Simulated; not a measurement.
Results of a calculation; reference values are marked as such.
All-electron atom: Bk XXXII in [Kr] 4d10 4f14 5s2 5p4. Code: a radial shooting solver on a logarithmic mesh with Libxc functionals. Model: scalar-relativistic Kohn-Sham, exchange-only LDA, spin-polarised, spherical densities, point nucleus; open shells are filled with parallel spins first (spin-orbit coupling, left out, can overturn this in heavy ions).

Normalised radial functions P(r) = r R(r), r in bohr:

| r | 4f down | 5s up | 5s down |
|---|---|---|---|
| 0.001133 | 0.0000 | 0.2116 | 0.2122 |
| 0.001463 | 0.0000 | 0.2428 | 0.2434 |
| 0.001905 | 0.0000 | 0.2758 | 0.2765 |
| 0.002461 | 0.0000 | 0.3061 | 0.3069 |
| 0.003205 | 0.0000 | 0.3318 | 0.3326 |
| 0.004173 | 0.0000 | 0.3456 | 0.3465 |
| 0.00539 | 0.0001 | 0.3398 | 0.3407 |
| 0.007019 | 0.0001 | 0.3037 | 0.3045 |
| 0.009067 | 0.0004 | 0.2291 | 0.2297 |
| 0.01181 | 0.0010 | 0.1034 | 0.1036 |
| 0.01525 | 0.0024 | -0.0645 | -0.0647 |
| 0.01986 | 0.0061 | -0.2646 | -0.2653 |
| 0.02586 | 0.0148 | -0.4414 | -0.4426 |
| 0.0334 | 0.0340 | -0.5126 | -0.5139 |
| 0.04349 | 0.0768 | -0.3938 | -0.3948 |
| 0.05618 | 0.1606 | -0.0579 | -0.0580 |
| 0.07316 | 0.3210 | 0.4110 | 0.4121 |
| 0.0945 | 0.5795 | 0.7102 | 0.7120 |
| 0.1231 | 0.9621 | 0.5252 | 0.5264 |
| 0.1602 | 1.4098 | -0.1986 | -0.1995 |
| 0.207 | 1.7710 | -0.9052 | -0.9076 |
| 0.2695 | 1.8850 | -0.8499 | -0.8509 |
| 0.3482 | 1.6484 | 0.1466 | 0.1495 |
| 0.4533 | 1.1314 | 1.3248 | 1.3291 |
| 0.5856 | 0.5899 | 1.6363 | 1.6355 |
| 0.7625 | 0.2057 | 1.0500 | 1.0467 |
| 0.9929 | 0.0431 | 0.3596 | 0.3589 |
| 1.283 | 0.0050 | 0.0639 | 0.0641 |
| 1.67 | 0.0002 | 0.0045 | 0.0045 |

4f down: eigenvalue -1353.2 eV, 0 radial nodes, <r> = 0.312 bohr, 90 % of the charge inside 0.476 bohr. 5s up: eigenvalue -1190.1 eV, 4 radial nodes at r = 0.0139, 0.0581, 0.151, 0.338 bohr, <r> = 0.563 bohr, 90 % of the charge inside 0.785 bohr. 5s down: eigenvalue -1185.4 eV, 4 radial nodes at r = 0.0139, 0.0581, 0.151, 0.338 bohr, <r> = 0.562 bohr, 90 % of the charge inside 0.784 bohr.

Cost: the run behind this took 0.25 s of wall time on one thread (processor not recorded).
